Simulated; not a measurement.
Input (RPA@PBE/cc-pVQZ):

Input:
```yaml
crystal:
  periodic: [false, false, false]
  atoms:
    - {symbol: C, position_ang: [1.91888981, -2.25485587, 1.56721294]}
    - {symbol: C, position_ang: [1.14785210, -1.34896913, 0.93741953]}
    - {symbol: C, position_ang: [0.43884800, -0.51600085, 0.35837468]}
    - {symbol: C, position_ang: [-0.32967613, 0.38687152, -0.26941064]}
    - {symbol: C, position_ang: [-1.02661763, 1.20520647, -0.83921521]}
    - {symbol: C, position_ang: [-1.85567057, 2.18142605, -1.51544813]}
    - {symbol: H, position_ang: [2.61082921, -2.87963713, 1.01633734]}
    - {symbol: H, position_ang: [1.86744570, -2.38270886, 2.64126252]}
    - {symbol: H, position_ang: [-1.81019266, 2.05272465, -2.59955952]}
    - {symbol: H, position_ang: [-2.90047276, 2.08863141, -1.20784807]}
    - {symbol: H, position_ang: [-1.52936317, 3.19892094, -1.28379142]}
basis:
  gaussian:
    orbitals: cc-pVQZ
hamiltonian:
  xc: pbe
magnetization: {spin_polarized: true, initial_magnetization: 1}
correlation: {method: rpa, electrons: outside_noble_gas}
```

Output:

```
Functional definition: PBE
integrals: 3.44 GiB planned
2812 factors; integrals over basis functions are off by at most 9.4e-4 eV
mean field: 4.78 GiB planned
mean field evaluation 1: about -6279.0614 eV, gradient 5.5e1 eV
mean field evaluation 2: about -6279.0590 eV, gradient 5.5e1 eV
mean field evaluation 4: about -6292.8291 eV, gradient 1.1e1 eV
mean field evaluation 8: about -6293.5205 eV, gradient 6.4e-1 eV
mean field evaluation 16: about -6293.5216 eV, gradient 9.2e-3 eV
mean field -6293.52157576 eV, -231.2826520070 hartree, gradient 5.4e-6 eV, S^2 0.764210; 0 other end points of the search recorded, 0 dependent functions left out
6 core orbitals not correlated
reference -6258.62044462 eV, -230.0000590946 hartree; 15, 14 occupied and 459, 460 virtual orbitals, 2812 factors
Total energy: -6301.74246623 eV, -231.5847641594 hartree
```
